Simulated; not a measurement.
C2H6F2OSi can be A, `CC(O)(F)[SiH2]F`, or B, `OC(F)([SiH3])CF`.

Gas-phase electronic energies from the program, PBE0-D4/def2-TZVP geometries. CBS: MP2 limit from def2 TZ/QZ plus the TZ coupled-cluster correction, frozen cores. DFT in def2-TZVPP. B3LYP here is the variant with VWN-RPA as its local correlation; programs differ in this. One conformer a species, not always the lowest.

(1) Which isomer does CCSD(T)/CBS put lower? Give the gap. (An estimate is asked.)

(2) Give E(B) − E(A) in kcal/mol with B2PLYP, B3LYP, HF/def2-TZVPP, r2SCAN-D4, CCSD(T)/def2-TZVPP, B3LYP-D4, ωB97M-V. (Best estimate.)

Largest T1 diagnostic: 0.012.

Answers

(1) Computed: A, by 53.4 kcal/mol.

(2) Computed: B2PLYP 52.8, B3LYP 51.5, HF/def2-TZVPP 52.8, r2SCAN-D4 51.8, CCSD(T)/def2-TZVPP 52.2, B3LYP-D4 51.5, ωB97M-V 51.7. None reverses the order clearly.

From PBE to PBE0 (25 % exact exchange), in def2-TZVPP and without D4, E(B) − E(A) moves by +1.3 kcal/mol.

Wall times of runs on species here (12 atoms): PBE0-D4/def2-TZVPP single point (2 runs), 3.1 to 3.6 s each; CCSD(T)/def2-TZVPP single point (2 runs), 6.1 to 6.9 min each. They ran on 4 threads of Arm Neoverse V2. The hosts were shared with other jobs. The program was a development build.
